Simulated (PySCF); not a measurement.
Someone meant to run PySCF with WB97X/def2-SVPD, TDA on ClTl, triplet, at a GFN2-xTB geometry (such geometries of metal compounds can be far from the true shape) (a higher spin typed on purpose: for a closed-shell molecule this is an excited state) (core potentials on Tl).

Input for PySCF:
```python
from pyscf import gto, scf, dft, tdscf

mol = gto.M(
    atom='''
Tl   -0.00000000   -0.00000000   -0.52953297
Cl    0.00000000    0.00000000    2.52306884
''',
    basis='def2-svpd',
    ecp={'Tl': 'def2-svpd'},
    spin=2,
    verbose=4,
)

mf = dft.UKS(mol)
mf.xc = 'wb97x'
mf.kernel()
td = mf.TDDFT_TDA()
td.nstates = 5
td.kernel()
td.analyze(verbose=3)
```

Output, abridged:

```
small_rho_cutoff = 0
Set gradient conv threshold to 3.16228e-05
tot grids = 41808
init E= -610.500338455682

cycle= 1 E= -632.123720761995  delta_E= -21.6  |g|= 0.772  |ddm|= 8.53

cycle= 2 E= -632.439160832254  delta_E= -0.315  |g|= 0.458  |ddm|= 2.89

cycle= 3 E= -632.519459649435  delta_E= -0.0803  |g|= 0.0208  |ddm|= 0.664

cycle= 4 E= -632.520227537123  delta_E= -0.000768  |g|= 0.00591  |ddm|= 0.0834

cycle= 5 E= -632.520295233263  delta_E= -6.77e-05  |g|= 0.00213  |ddm|= 0.0215

cycle= 6 E= -632.520303351863  delta_E= -8.12e-06  |g|= 0.000681  |ddm|= 0.00708

cycle= 7 E= -632.520306294988  delta_E= -2.94e-06  |g|= 0.000515  |ddm|= 0.00364

cycle= 8 E= -632.520309017471  delta_E= -2.72e-06  |g|= 0.000504  |ddm|= 0.00306

cycle= 9 E= -632.520309824613  delta_E= -8.07e-07  |g|= 0.000506  |ddm|= 0.000872

cycle= 10 E= -632.520296396796  delta_E= 1.34e-05  |g|= 0.000458  |ddm|= 0.0153

cycle= 11 E= -632.520258407129  delta_E= 3.8e-05  |g|= 0.000308  |ddm|= 0.0602

cycle= 12 E= -632.520249293153  delta_E= 9.11e-06  |g|= 0.000236  |ddm|= 0.0273

cycle= 13 E= -632.520245410179  delta_E= 3.88e-06  |g|= 5.07e-05  |ddm|= 0.0261

cycle= 14 E= -632.520245136566  delta_E= 2.74e-07  |g|= 4.09e-05  |ddm|= 0.0088

cycle= 15 E= -632.52024513881  delta_E= -2.24e-09  |g|= 1.74e-05  |ddm|= 0.000249

cycle= 16 E= -632.52024513913  delta_E= -3.2e-10  |g|= 3.23e-06  |ddm|= 9.43e-05

Extra cycle  E= -632.520245139146  delta_E= -1.61e-11  |g|= 1.22e-06  |ddm|= 9.72e-06
converged SCF energy = -632.520245139146  <S^2> = 2.0043899  2S+1 = 3.0029252
Traceback (most recent call last):
  File "input.py", line 17, in <module>
  File "site-packages/pyscf/scf/hf.py", line 1813, in __getattr__
AttributeError: 'UKS' object has no attribute 'TDDFT_TDA'
```

Problem. Why isn't this the intended calculation, and what should change?

Solution. The class name is misspelt. The run stops with an error: `AttributeError: 'UKS' object has no attribute 'TDDFT_TDA'`. Mend: TDA.
```diff
 mf.kernel()
-td = mf.TDDFT_TDA()
+td = mf.TDA()
 td.nstates = 5
```
The mended run converges to -632.52025 Eh.
